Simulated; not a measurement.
The protactinium ion Pa15+, 76 electrons, occupied as [Xe] 4f14 5d8. Method: scalar-relativistic Kohn-Sham, r2SCAN, spin-polarised, spherical densities, finite nucleus; open shells are filled with parallel spins first (spin-orbit coupling, left out, can overturn this in heavy ions); meta-GGA in the generalised Kohn-Sham scheme; Fermi nuclear charge, rms radius 5.6995 fm; computed with a radial shooting solver on a logarithmic mesh with Libxc functionals.

X-ray form factor f0, the Fourier transform of the density (f0(0) = 76):

sin(theta)/lambda (1/angstrom),f0 (electrons)
0.05,75.700
0.1,74.814
0.15,73.386
0.2,71.483
0.25,69.193
0.3,66.610
0.4,60.957
0.5,55.227
0.6,49.906
0.8,41.228
1,34.844
1.25,28.711
1.5,23.808
2,17.291

The calculation behind this took 0.25 s (wall time) on one thread (processor not recorded).
